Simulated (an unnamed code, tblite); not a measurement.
Cost and result up the ladder for Ga(NH2tBu)Me3 (C₇H₂₀GaN) (29 atoms). Charge 0, multiplicity 1. Geometry: PBE-D4/def2-SVP.

```xyz
29

Ga    1.371    0.336   -1.030
N     0.077   -0.776    0.380
C    -1.237   -0.356    0.963
C    -1.787   -1.484    1.853
C    -1.006    0.912    1.794
C    -2.202   -0.073   -0.195
H    -0.047   -1.669   -0.121
H     0.732   -0.995    1.146
H    -1.946   -2.415    1.269
H    -2.761   -1.199    2.300
H    -1.090   -1.713    2.686
H    -0.279    0.728    2.613
H    -0.611    1.733    1.168
H    -1.956    1.244    2.255
H    -1.825    0.744   -0.838
H    -2.340   -0.971   -0.833
H    -3.196    0.217    0.198
C     1.819    2.036   -0.066
H     2.079    1.868    1.000
H     1.007    2.792   -0.106
H     2.710    2.496   -0.544
C     0.263    0.432   -2.700
H     0.932    0.616   -3.568
H    -0.483    1.253   -2.688
H    -0.277   -0.516   -2.911
C     2.786   -1.097   -1.000
H     2.413   -2.082   -1.354
H     3.233   -1.244    0.007
H     3.621   -0.816   -1.677
```

The unnamed code on 4 threads of Arm Neoverse V2 on a shared host; xTB runs through tblite. Times are rough, summed over both states, and most runs start from the orbitals of an earlier one. PBE0-D4/def2-TZVP serves as the yardstick here, not as an exact answer. The other state is a triplet.

The xTB rows come from tblite.

Run but left out: PBE-D4/def2-TZVP (triplet: an occupied level 0.17 eV above an empty one).

xTB has no spin-polarisation term.

```csv
level,functions,wall time,vertical triplet (eV),difference from PBE0-D4/def2-TZVP (eV)
GFN2-xTB,61,-,7.02,0.97
GFN1-xTB,81,-,6.44,0.39
PBE0-D4/def2-TZVP,416,69 s,6.05,0.00
r2SCAN-D4/def2-TZVP,416,90 s,5.85,-0.20
```
